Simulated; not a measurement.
Species: Ra LVIII. Configuration: [Ar] 3d10 4s2 4p1.

Calculated with a radial shooting solver on a logarithmic mesh with Libxc functionals: Dirac Kohn-Sham, PBE, spin-unpolarised, spherical densities, finite nucleus; open shells fill j = l - 1/2 first; Fermi nuclear charge, rms radius 5.7211 fm.

Energy parts (eV):
| part | energy |
|---|---|
| total | -609742.17 |
| kinetic | 742131.81 |
| electron-nucleus | -1446464.96 |
| Hartree | 103064.92 |
| exchange-correlation | -8473.95 |

Orbitals (lengths in bohr, moments of r in powers of bohr; r(max) is where P^2 peaks):
\begin{tabular}{lrrrrr}
orbital & occ. & eigenvalue (eV) & <1/r> & <r> & r(max) \\ \hline
1s1/2 & 2 & -107253.1 & 113.4 & 0.01457 & 0.008784 \\
2s1/2 & 2 & -22373.13 & 28.48 & 0.06035 & 0.05185 \\
2p1/2 & 2 & -21694.46 & 28.44 & 0.04910 & 0.03738 \\
2p3/2 & 4 & -18605.86 & 21.69 & 0.05873 & 0.04578 \\
3s1/2 & 2 & -7859.018 & 10.61 & 0.1544 & 0.1448 \\
3p1/2 & 2 & -7557.726 & 10.52 & 0.1451 & 0.1342 \\
3p3/2 & 4 & -6823.982 & 8.749 & 0.1613 & 0.1504 \\
3d3/2 & 4 & -6350.833 & 8.628 & 0.1390 & 0.1157 \\
3d5/2 & 6 & -6195.948 & 8.255 & 0.1439 & 0.1200 \\
4s1/2 & 2 & -3866.965 & 5.170 & 0.3055 & 0.3039 \\
4p1/2 & 1 & -3734.692 & 5.100 & 0.3000 & 0.2978 \\
4p3/2 & 0 & -3480.015 & 4.479 & 0.3227 & 0.3225 \\
\end{tabular}

The highest occupied level is 4p1/2 at -3734.7 eV. The electron density at the nucleus is 4.443e+06 e/bohr^3. For comparison, the ionisation energy in NIST's Atomic Spectra Database is 3762 eV (theoretical). In exact Kohn-Sham theory the highest level is minus the ionisation energy, but local and semilocal functionals leave it too shallow, through self-interaction and a potential that decays too fast; potentials with the right tail come closer. Summed over all electrons, <r^2> = 0.8040 bohr^2, which gives a Langevin (diamagnetic) susceptibility term of -0.637 x 10^-6 cm^3/mol.

Beside tabulated values, note that spin-unpolarised runs miss the spin-polarisation part of the exchange energy of open shells.

The calculation behind this needed 0.13 s of wall time on one thread (processor not recorded).
